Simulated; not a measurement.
**Cost against result**

Saddle point of C$_{2}$H$_{7}$AlCl$_{2}$, closed shell (CH₃AlCl₂ ([CH3][Al]([Cl])[Cl]) + CH₄ → C₂H₆AlCl ([CH3][Al]([CH3])[Cl]) + HCl (still joined by a long Al–Cl bond); bonds formed: Al1–C6, Cl2–H5; bonds broken: H5–C6; bonds weakened to dative contacts: Al1–Cl2), PBE0-D4/def2-TZVP structure:

| atom | x (Å) | y (Å) | z (Å) |
| --- | --- | --- | --- |
| Al1 | 0.5599 | -0.0871 | 0.3335 |
| Cl2 | -0.5976 | 1.4196 | 1.9072 |
| C3 | 1.1426 | 0.9825 | -1.1714 |
| Cl4 | 1.9483 | -1.1521 | 1.5159 |
| H5 | -1.1230 | 0.2723 | 1.2783 |
| C6 | -1.2215 | -1.0414 | 0.2215 |
| H7 | 1.5149 | 0.3463 | -1.9802 |
| H8 | 1.9585 | 1.6499 | -0.8817 |
| H9 | 0.3309 | 1.5943 | -1.5733 |
| H10 | -1.9139 | -0.6173 | -0.5093 |
| H11 | -1.7939 | -1.4082 | 1.0800 |
| H12 | -0.8052 | -1.9592 | -0.2206 |

Barriers are electronic and count from the start structure reached by relaxing down the imaginary mode.

Basis: as named in each row; cores frozen in the correlated methods. B3LYP uses VWN-RPA correlation. Extrapolation: Hartree–Fock as exp(−7.88 √X), correlation as X^−2.97.

Times are rough, for one single point on 8 threads of a shared host (Intel Xeon Platinum 8488C).

The estimate by CCSD(T) at an estimated basis limit (MP2 extrapolated from triple and quadruple zeta, plus CCSD(T) − MP2 in triple zeta) is 46.03 kcal/mol.

| method | basis | time (s) | barrier (kcal/mol) | method less estimate |
| --- | --- | --- | --- | --- |
| HF | STO-3G | under 1 | 73.22 | 27.19 |
| PBE-D4 | STO-3G | under 1 | 46.77 | 0.74 |
| SPW92 | def2-SVP | under 1 | 32.27 | -13.76 |
| B3LYP-D4 | 6-31G | under 1 | 48.33 | 2.30 |
| PBE-D4 | def2-SVP | under 1 | 37.99 | -8.04 |
| PBE0-D4 | def2-SVP | under 1 | 41.45 | -4.58 |
| SPW92 | def2-TZVPP | 1 | 32.69 | -13.34 |
| PBE-D4 | def2-TZVPP | 1 | 38.55 | -7.48 |
| BLYP-D4 | def2-TZVPP | 1 | 42.71 | -3.32 |
| B3LYP-D4 | def2-TZVPP | 2 | 44.95 | -1.08 |
| BHLYP-D4 | def2-TZVPP | 2 | 49.03 | 3.00 |
| wB97M-V | def2-SVP | 2 | 43.95 | -2.08 |
| r2SCAN-D4 | def2-TZVPP | 2 | 41.52 | -4.51 |
| PBE0-D4 | def2-TZVPP | 2 | 41.69 | -4.34 |
| CAM-B3LYP-D4 | def2-TZVPP | 2 | 45.72 | -0.32 |
| CCSD(T) | def2-SVP | 3 | 48.37 | 2.34 |
| r2SCAN0-D4 | def2-TZVPP | 3 | 43.67 | -2.36 |
| RPA on PBE | def2-TZVPP | 3 | 45.02 | -1.01 |
| PBE-QIDH | def2-TZVPP | 3 | 44.34 | -1.69 |
| B2PLYP | def2-TZVPP | 3 | 46.07 | 0.04 |
| B97M-V | def2-TZVPP | 4 | 45.95 | -0.08 |
| wB97X-V | def2-TZVPP | 4 | 45.63 | -0.41 |
| wB97M-V | def2-TZVPP | 4 | 45.04 | -1.00 |
| MP2 | def2-QZVPP | 14 | 45.09 | -0.94 |
| CCSD(T) | def2-TZVPP | 70 | 45.69 | -0.34 |

All methods are single points on the PBE0-D4 structures.

T1 diagnostic: at most 0.009.

Labels in which every atom is bracketed show which atoms are joined, not bond orders.
